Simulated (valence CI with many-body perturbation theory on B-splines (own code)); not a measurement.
Valence orbitals of Lv95+

Method: configuration interaction combined with many-body perturbation theory (CI+MBPT): three valence electrons over a frozen Dirac-Fock core [Ar], radial functions for each j: 7 s, 7 p, 8 d, 6 f, 4 g, 1 h, with the one-electron correlation potential Σ1, the two-electron term Σ2, the three-electron term Σ3, Breit, model QED; selected CI, second order for the rest, scaled by the run's own slope (own B-spline code, finite nucleus).

The last digits are not significant, and no measured levels were compared; by estimate large intervals hold to a few tenths of a per cent, small ones and those within an open d or f shell to about a per cent. Excitations out of the core, of the other parity, are not computed and may begin above about 430 eV (a cautious bound); beyond it only levels of the ground parity were kept, without lifetimes. Only levels of the ground parity were solved; by the run's estimate the other parity begins above the list, which can be wrong where configurations are misplaced. The start configuration was taken from a lighter ion of the sequence.

These are the spectroscopic orbitals of the CI (the correlating ones are not listed), shaped by the core and the other valence electrons. h is the expectation value of the core's Dirac-Fock operator, without the valence repulsion; Σ1 is computed up to l = 3 at one energy for each symmetry, that of its lowest orbital but kept below the first core excitation, so for empty shells it is not the orbital's own correlation shift; Breit and QED include the response of the core.

```tsv
Orbital	h (hartree)	Σ1 (cm⁻¹)	Breit (cm⁻¹)	QED (cm⁻¹)	⟨r⟩ (bohr)
4s1/2	-391.41	-11563	116302	82766	0.1888
5s1/2	-237.75	-4208	53295	39637	0.3117
6s1/2	-159.44	-2073	28371	21843	0.4659
4p1/2	-385.2	-13882	184080	23021	0.1819
5p1/2	-234.71	-5165	86438	11057	0.3059
6p1/2	-157.74	-2592	45264	6105	0.4612
4p3/2	-333.66	-9845	68428	22182	0.2125
5p3/2	-209.56	-3955	34069	11209	0.3443
6p3/2	-143.65	-2043	23493	6388	0.5077
3d3/2	-593.88	-26183	172915	-5073	0.09315
4d3/2	-325.52	-13260	67355	-367	0.1967
5d3/2	-205.62	-5321	33731	76.0	0.3306
3d5/2	-570.97	-17070	92928	4566	0.09896
4d5/2	-316.25	-11015	37401	3058	0.2038
5d5/2	-200.93	-4262	18765	1754	0.3394
4f5/2	-309.71	-30597	14822	-2645	0.1770
5f5/2	-197.89	-11576	6665	-1248	0.3141
4f7/2	-306.06	-19204	4551	-435	0.1805
5f7/2	-195.96	-7441	2399	-123	0.3182
5g7/2	-194.29		1454	-490	0.2804
5g9/2	-193.28		224	103	0.2828
```

Among the shells of the start configuration 3d3, Σ1 is largest in size for 3d3/2, where it is 0.020 % of h.

Lowest root of each symmetry, sizes in configuration state functions:

```
  J  Parity  Roots  Reference  Variational  Second order  Change by selected CI (cm⁻¹)  Change by second order (cm⁻¹)
1/2    even      2         55         2153           214                         -8908                              0
3/2    even      3         93         3704           486                         -9773                              0
5/2    even      3        105         4389           714                         -7077                              0
7/2    even      2         90         4351           682                         -7797                             -1
9/2    even      2         68         3794           484                         -7208                              0
```

Run time: the calculation behind this took 12 s (wall time) on one thread of Intel Xeon at 2.3 GHz. The host was shared with other jobs.
